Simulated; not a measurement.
## MP2, SCS-MP2 and SOS-MP2 from spin components

System: C2H8AlNO, singlet, at a GFN2-xTB geometry (such geometries of metal compounds can be far from the true shape). Level: MP2/pcseg-0 run with an electronic-structure code. Sums are taken with unrounded values, so a last digit can differ.

Here is a job for the program.
Input:
```yaml
crystal:
  periodic: [false, false, false]
  atoms:
    - {symbol: Al, position_ang: [0.06172742, 0.27104849, 0.42471886]}
    - {symbol: C, position_ang: [1.42836795, -0.44828952, 1.68368772]}
    - {symbol: H, position_ang: [1.27736239, -1.51041480, 1.88441586]}
    - {symbol: H, position_ang: [1.40209101, 0.08052059, 2.63566101]}
    - {symbol: H, position_ang: [2.43776748, -0.34680051, 1.28125741]}
    - {symbol: O, position_ang: [-0.21788296, -0.55096033, -0.98259252]}
    - {symbol: C, position_ang: [-0.47293084, -1.22112200, -2.17733969]}
    - {symbol: H, position_ang: [-0.32958281, -0.54781323, -3.02700184]}
    - {symbol: H, position_ang: [0.20550455, -2.07210551, -2.28538840]}
    - {symbol: H, position_ang: [-1.50265127, -1.58893428, -2.19186762]}
    - {symbol: N, position_ang: [-0.85409606, 1.76584406, 0.75563308]}
    - {symbol: H, position_ang: [-0.76246358, 2.34640603, 1.57584883]}
    - {symbol: H, position_ang: [-1.54137064, 2.17875445, 0.13894994]}
basis:
  gaussian:
    orbitals: pcseg-0.json
magnetization: {spin_polarized: false}
correlation: {method: mp2}
```
The basis file holds pcseg-0 in the JSON format of the Basis Set Exchange.

It gave an SCF energy of -450.834248 Eh, a same-spin correlation energy of -0.098328 Eh and an opposite-spin one of -0.340053 Eh.

Task: Work out the MP2, SCS-MP2 (6/5 and 1/3) and SOS-MP2 (1.3 and 0) correlation and total energies.

Result: MP2: -0.340053 + (-0.098328) = -0.438381 Eh, total -451.272629 Eh, as the program printed. SCS-MP2: 1.2 × (-0.340053) + (-0.098328)/3 = -0.440839 Eh, total -451.275087 Eh. SOS-MP2: 1.3 × (-0.340053) = -0.442069 Eh, total -451.276317 Eh. Opposite spins carry 78 % of the MP2 correlation; same-spin pairs are already kept apart by exchange.
